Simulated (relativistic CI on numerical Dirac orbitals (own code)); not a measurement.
Sensitivity of the levels of Ac³⁸⁺ to α and to the nuclear radius

Computed by Dirac-Coulomb-Breit CI, separate exchange-only KLI orbitals for each configuration, derivatives by finite differences, unscaled Slater integrals, QED left out (own radial code, finite nucleus).

Configuration list (outside the closed core [Ar] 3d10 4p6 4d10): 4s2.4f5, 4s2.4f4.5s, 4s2.4f3.5s2, 4s.4f4.5s2, 4f5.5s2. Levels of other configurations are missing.

With x = (α/α₀)² − 1 an excitation energy changes as ω = ω₀ + qx; K = 2q/ω₀ is the relative enhancement. Terms are leading LS components, so labels can repeat. The field-shift factor is F = δν/δ⟨r²⟩ for the transition from the lowest level.

Lowest level 4s2.4f5 4G°_5/2.

```
           Level  ω₀ (cm⁻¹)  q (cm⁻¹)  F (GHz/fm²)
 4s2.4f5 6H°_7/2    58211.5     81350         6.79
 4s2.4f5 6H°_5/2    71454.4     74860         6.57
 4s2.4f5 6F°_3/2    77106.1     77450         6.86
 4s2.4f5 6F°_1/2    86675.6     86830          7.7
 4s2.4f5 6H°_9/2    91369.2    102700         8.94
4s2.4f5 2L°_15/2    99601.1     69590         6.87
4s2.4f5 6H°_11/2   106513.1     95600         8.75
 4s2.4f5 6F°_7/2   111469.5    108900         9.72
4s2.4f5 4I°_13/2   113043.7     88210         8.39
 4s2.4f5 6F°_9/2   132222.8    107700         10.1
 4s2.4f5 6F°_5/2   147065.2    127800         11.7
4s2.4f5 4G°_11/2   151818.1    121400         11.4
 4s2.4f5 4I°_9/2   157400.1    138900         12.7
 4s2.4f5 6H°_5/2   159511.3    132700         12.3
4s2.4f5 4M°_15/2   159858.8    157200         14.1
 4s2.4f5 4F°_3/2   163247.1    155500         13.9
4s2.4f5 4K°_11/2   165349.5    147500         13.5
4s2.4f5 6H°_13/2   166748.4    159700         14.4
 4s2.4f5 2P°_1/2   175433.7    141400         13.2
 4s2.4f5 6P°_3/2   175903.0    101600         10.4
4s2.4f5 4M°_17/2   176851.4    149000         13.9
 4s2.4f5 4H°_7/2   181274.3    148300         13.8
 4s2.4f5 4G°_7/2   187812.4    139700         13.3
```

At this charge energies of transitions that change n are usually good to better than 1 %, and those within a shell (Δn = 0) to a few per cent. Terms inside the open d or f shell come out 10 to 20 % too wide with unscaled integrals.

Question: Which transition from the lowest level has the largest |K|?

Answer: 4s2.4f5 6H°_7/2 at 58211.5 cm⁻¹, K = 2.8.
